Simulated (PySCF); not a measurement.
Calculation: PBE-D3(BJ)/def2-TZVP // B3LYP-D3(BJ)/def2-TZVP run with PySCF. Isolated molecules, 0 K electronic values unless said otherwise. Excitations are Tamm–Dancoff values on a coarser integration grid. The basis has no diffuse functions, so Rydberg states are missing or too high.

Reference species (SMILES): `CSC#N` (neutral, multiplicity 1).

The S1–T1 gap (TDA) comes out as 0.40 eV. The dipole moment is 4.21 D.

Changed species: `C(#N)C(C)C` (X = isopropyl; the reference has X = methylthio).

**Question.** What does the change do to the S1–T1 gap (TDA) and dipole moment?

**Answer.** the S1–T1 gap (TDA) rises by 0.69 eV, to 1.09 eV; the dipole moment falls by 0.15 D, to 4.06 D.
